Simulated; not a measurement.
Th2+, 88 electrons, occupied as [Rn] 5f1 6d1.

Method: non-relativistic Kohn-Sham, SCAN, spin-polarised, spherical densities, point nucleus; open shells are filled with parallel spins first (spin-orbit coupling, left out, can overturn this in heavy ions); meta-GGA in the generalised Kohn-Sham scheme; relativity is left out, which matters for an element this heavy; computed with a radial shooting solver on a logarithmic mesh with Libxc functionals.

Energy parts (eV):
part                       energy
total                  -662999.89
kinetic                 662864.57
electron-nucleus      -1571851.12
Hartree                 257449.39
exchange-correlation    -11462.72

Orbitals (lengths in bohr, moments of r in powers of bohr; r(max) is where P^2 peaks):
orbital,occ.,eigenvalue (eV),r(max)
1s down,1,-96066.00,0.01116
1s up,1,-96066.00,0.01116
2s up,1,-16609.30,0.06035
2s down,1,-16609.28,0.06035
2p up,3,-16051.11,0.04678
2p down,3,-16051.10,0.04678
3s up,1,-4170.389,0.1633
3s down,1,-4170.296,0.1633
3p up,3,-3896.830,0.1531
3p down,3,-3896.741,0.1531
3d up,5,-3387.149,0.1198
3d down,5,-3387.067,0.1198
4s up,1,-1050.685,0.3573
4s down,1,-1050.636,0.3573
4p up,3,-924.9113,0.3545
4p down,3,-924.8524,0.3545
4d up,5,-692.1782,0.3429
4d down,5,-692.0944,0.3429
4f up,7,-373.5661,0.2934
4f down,7,-373.4327,0.2934
5s up,1,-237.2864,0.7442
5s down,1,-236.7627,0.7438
5p up,3,-189.6347,0.7692
5p down,3,-189.0415,0.7687
5d up,5,-107.3901,0.8332
5d down,5,-106.6328,0.8324
6s up,1,-46.7036,1.608
6s down,1,-45.8941,1.614
6p up,3,-33.4935,1.774
6p down,3,-32.5847,1.761
5f up,1,-18.7868,1.091
6d up,1,-14.7817,2.292

The highest occupied level is 6d up at -14.782 eV. Summed over all electrons, <r^2> = 65.05 bohr^2, which gives a Langevin (diamagnetic) susceptibility term of -51.5 x 10^-6 cm^3/mol.

Empty levels of this run are not shown, since the potential may be unsettled where no density lies.

Run time: the run behind this took 0.41 s of wall time on one thread (processor not recorded).
